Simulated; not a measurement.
Geometry (Å), basis def2-TZVP:
```xyz
3

Lu     0.17028     0.10602     0.04028
F     -1.09949     0.70589    -1.30890
F     -0.24383    -1.54227     0.99112
```

Output of a run of the program:

```
Functional definition: B97M-V
integrals: 0.11 GiB planned
1066 factors; their error is unknown
mean field: 0.93 GiB planned
mean field evaluation 1: about -39032.1178 eV, gradient 6.0e1 eV
mean field evaluation 2: about -38798.6702 eV, gradient 2.9e2 eV
mean field evaluation 4: about -39038.2009 eV, gradient 2.2e1 eV
mean field evaluation 8: about -39039.4357 eV, gradient 1.0e-1 eV
mean field evaluation 16: about -39039.4357 eV, gradient 3.9e-5 eV
mean field -39039.43567960 eV, -1434.6727993454 hartree, gradient 3.6e-5 eV, S^2 0.751800; 0 other end points of the search recorded, 0 dependent functions left out
the calculation of the forces begins
reference -39039.43575898 eV, -1434.6728022624 hartree; 31, 30 occupied and 127, 128 virtual orbitals, 1066 factors
Total energy: -39039.43575898 eV, -1434.6728022624 hartree
Atom 0 at     0.170281     0.106020     0.040281 Å, force    -0.463181    -0.288386    -0.109569 eV/Å
Atom 1 at    -1.099494     0.705890    -1.308899 Å, force     0.353932    -0.177248     0.383641 eV/Å
Atom 2 at    -0.243835    -1.542272     0.991124 Å, force     0.109249     0.465633    -0.274071 eV/Å
Dipole moment:     0.524678     0.326675     0.124117 e Å
```

Question: Write an input that produces this run.

Answer: One answer among several that fit: 
Input:
```yaml
crystal:
  periodic: [false, false, false]
  atoms:
    - {symbol: Lu, position_ang: [0.17028103, 0.10602026, 0.04028138]}
    - {symbol: F, position_ang: [-1.09949355, 0.70588955, -1.30889941]}
    - {symbol: F, position_ang: [-0.24383454, -1.54227158, 0.99112404]}
basis:
  gaussian:
    orbitals: def2-TZVP
hamiltonian:
  xc: {name: B97M-V}
magnetization: {spin_polarized: true, initial_magnetization: 1}
output: {forces: true}
```

The spin state was set by rule; other spins were not relaxed.
